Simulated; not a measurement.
Exchange energies: the exact (Fock) value of the Kohn-Sham orbitals and density-functional approximations, as 100 (|E| - |E exact|)/|E exact|, negative where the magnitude is too small. Species: Cr+ [Ar] 3d5; Ra2+ [Rn]; Sb3+ [Kr] 4d10 5s2. Calculated with a radial shooting solver on a logarithmic mesh with Libxc functionals: non-relativistic Kohn-Sham, exchange-only LDA, spin-polarised, spherical densities, point nucleus. Every spin shell is full or empty, so the densities are truly spherical. Functionals are evaluated on that one density, not self-consistently.

[
 {"functional": "exact (hartree)", "Cr+": "-47.4221", "Ra2+": "-400.936", "Sb3+": "-162.799"},
 {"functional": "LDA", "Cr+": "-6.50", "Ra2+": "-3.69", "Sb3+": "-4.81"},
 {"functional": "PBE", "Cr+": "-0.24", "Ra2+": "-0.38", "Sb3+": "-0.41"},
 {"functional": "revPBE", "Cr+": "+0.04", "Ra2+": "-0.30", "Sb3+": "-0.27"},
 {"functional": "RPBE", "Cr+": "+0.15", "Ra2+": "-0.27", "Sb3+": "-0.22"},
 {"functional": "PW91", "Cr+": "+0.19", "Ra2+": "0.00", "Sb3+": "+0.01"},
 {"functional": "OPTX", "Cr+": "+0.63", "Ra2+": "+1.95", "Sb3+": "+1.27"},
 {"functional": "G96", "Cr+": "+0.45", "Ra2+": "+0.43", "Sb3+": "+0.36"},
 {"functional": "EV93", "Cr+": "+0.76", "Ra2+": "-0.59", "Sb3+": "-0.28"},
 {"functional": "APBE", "Cr+": "+0.75", "Ra2+": "+0.19", "Sb3+": "+0.32"},
 {"functional": "TPSS", "Cr+": "+0.31", "Ra2+": "-0.49", "Sb3+": "-0.28"},
 {"functional": "revTPSS", "Cr+": "-0.43", "Ra2+": "-0.93", "Sb3+": "-0.91"},
 {"functional": "r2SCAN", "Cr+": "+0.16", "Ra2+": "-0.23", "Sb3+": "-0.10"}
]

Timing: 3 timed runs behind this needed 0.19 to 0.34 s of wall time each, on one thread (processor not recorded).
